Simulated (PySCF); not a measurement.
**Atomic charges by several schemes**

Compound: C8H12NP.
Geometry (GFN2-xTB, Å), atoms numbered from 1 in this order:
```
atom  x, y, z in Å
C1    -1.947    0.877    0.241
C2    -1.050   -0.256   -0.257
C3    -1.278   -0.474   -1.754
C4    -1.375   -1.547    0.504
C5     0.411    0.069    0.008
N6     0.650    1.029    0.866
C7     1.864    1.404    1.226
C8     3.046    0.853    0.761
C9     3.049   -0.184   -0.150
P10    1.626   -0.912   -0.819
H11   -1.716    1.799   -0.284
H12   -2.992    0.627    0.071
H13   -1.791    1.044    1.302
H14   -0.988    0.411   -2.316
H15   -2.330   -0.675   -1.946
H16   -0.696   -1.321   -2.114
H17   -1.243   -1.399    1.573
H18   -2.405   -1.845    0.318
H19   -0.717   -2.353    0.181
H20    1.887    2.213    1.948
H21    3.986    1.246    1.124
H22    4.000   -0.584   -0.486
```

Density: PBE0/pcSseg-1 (PySCF); schemes: Mulliken, IAO, Hirshfeld and ESP-fitted. Isolated species at its GFN2-xTB geometry, gas phase.

Q: Give the atomic charges in each scheme.

A: In e; atoms taken as equivalent share a row and are averaged (×n: the atom named and its like, n in all):

```json
{"atom": "C1/C3/C4", "environment": "methyl carbon", "Mulliken": "-0.131", "IAO": "-0.413", "Hirshfeld": "-0.124", "ESP-fitted": "-0.514"}
{"atom": "C2", "environment": "benzylic-type carbon", "Mulliken": "-0.620", "IAO": "+0.041", "Hirshfeld": "+0.016", "ESP-fitted": "+0.480"}
{"atom": "C5", "environment": "substituted aromatic carbon", "Mulliken": "-0.035", "IAO": "-0.056", "Hirshfeld": "+0.031", "ESP-fitted": "+0.546"}
{"atom": "N6", "environment": "pyridine-type nitrogen", "Mulliken": "-0.407", "IAO": "-0.265", "Hirshfeld": "-0.126", "ESP-fitted": "-0.667"}
{"atom": "C7", "environment": "aromatic CH next to a ring nitrogen", "Mulliken": "+0.118", "IAO": "-0.001", "Hirshfeld": "+0.022", "ESP-fitted": "+0.430"}
{"atom": "C8", "environment": "aromatic CH carbon", "Mulliken": "-0.105", "IAO": "-0.172", "Hirshfeld": "-0.052", "ESP-fitted": "-0.567"}
{"atom": "C9", "environment": "aromatic CH carbon", "Mulliken": "-0.379", "IAO": "-0.345", "Hirshfeld": "-0.093", "ESP-fitted": "+0.165"}
{"atom": "P10", "environment": "phosphorus bonded to 2 C", "Mulliken": "+0.446", "IAO": "+0.302", "Hirshfeld": "+0.100", "ESP-fitted": "-0.325"}
{"atom": "H11 (×9)", "environment": "methyl hydrogen", "Mulliken": "+0.114", "IAO": "+0.139", "Hirshfeld": "+0.035", "ESP-fitted": "+0.123"}
{"atom": "H20", "environment": "aromatic hydrogen", "Mulliken": "+0.102", "IAO": "+0.157", "Hirshfeld": "+0.052", "ESP-fitted": "+0.051"}
{"atom": "H21", "environment": "aromatic hydrogen", "Mulliken": "+0.104", "IAO": "+0.160", "Hirshfeld": "+0.055", "ESP-fitted": "+0.211"}
{"atom": "H22", "environment": "aromatic hydrogen", "Mulliken": "+0.139", "IAO": "+0.167", "Hirshfeld": "+0.050", "ESP-fitted": "+0.112"}
```

Mean size of the charges over all atoms: ESP-fitted 0.282 e, IAO 0.189 e, Mulliken 0.176 e, Hirshfeld 0.058 e. Each set sums to the total charge, 0, to within 0.001 e. The Mulliken scheme counts on each atom the diagonal of the density matrix times the overlap matrix over that atom's basis functions.

Some averages cover members that differ in this geometry: C1/C3/C4, ESP-fitted -0.544 to -0.473; C1/C3/C4, Mulliken -0.160 to -0.098; H11 (×9), ESP-fitted +0.099 to +0.135 e.

Lowest charge. The schemes don't all agree: Mulliken C2 (-0.620); IAO C1/C3/C4 (-0.413); Hirshfeld N6 (-0.126); ESP-fitted N6 (-0.667).

Highest charge. The schemes don't all agree: Mulliken P10 (+0.446); IAO P10 (+0.302); Hirshfeld P10 (+0.100); ESP-fitted C5 (+0.546).

Q: How many electrons does the IAO scheme count on C4?

A: Its own charge is -0.410 e, so Z − q = 6.410.

Q: How closely do the schemes follow one another over all atoms?

A: Correlation coefficient and root-mean-square difference: IAO with Hirshfeld 0.97, 0.155 e; Mulliken with Hirshfeld 0.67, 0.188 e; Hirshfeld with ESP-fitted 0.67, 0.302 e; Mulliken with IAO 0.66, 0.185 e; IAO with ESP-fitted 0.57, 0.283 e; Mulliken with ESP-fitted 0.13, 0.386 e.

These values come from a run that also computed NMR shieldings. The run took 97 s wall on one thread of an Arm Neoverse N1, no GPU, shared host with 64 logical CPUs at a one-minute load of 55, and the process peaked at 1.2 GiB of memory.
